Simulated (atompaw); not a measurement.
**Pseudopotential generation for Sn (Z = 50): PAW (atompaw), PBE, scalar-relativistic.**

- Element: tin
- Generator: atompaw 4.2.0.5
- Type: PAW
- Functional: PBE
- Relativity: scalar-relativistic
- Frozen core: [Kr]
- Valence charge: 14
- Reference configuration: 4d10 5s2 5p2
- Partial waves: 5s (bound): rc 2.00 bohr; 5s channel at 2.5 Ry: rc 2.00 bohr; 5p (bound): rc 3.00 bohr; 5p channel at 3.75 Ry: rc 3.00 bohr; 4d (bound): rc 0.95 bohr; 4d channel at -1.4 Ry: rc 0.95 bohr
- Local potential: troulliermartins scheme with l = 3 at 0 Ry, radius 2.60 bohr
- Core correction: smooth core density matched at 2.10 bohr
- Augmentation charge: besselshape compensation charge, radius 2.25 bohr; PAW radius 3.00 bohr; waves and projectors: custom rrkj gramschmidtortho

Calculated quality:

```json
{"Cutoffs needed": "120 Ry and 230 Ry (the cutoffs (Ry, on a coarse ladder) from which the occupation-weighted sum of valence levels, in a spherical-Bessel basis at the reference potential, stays within 10 and 1 mRy of its value at 400 Ry)", "Ghost test": "no extra level below or beside the all-electron valence levels (s, p, d, f tested) (spherical-Bessel basis up to 400 Ry, 20 bohr box)", "Lowest eigenvalue of the overlap operator": "0.45 (p channel)", "Overlap eigenvalues printed by atompaw (projector basis)": "0.109, 1.28, 1.65, 2.84, 2.97, 3.76", "Warning": "the pseudo core plus compensation charge is negative at some radii, so no UPF file was written", "Share of each valence orbital outside the PAW sphere": "5s 21 %, 5p 50 %, 4d 0 %"}
```

Generation and tests took about 4.7 s on one core of a shared server CPU.
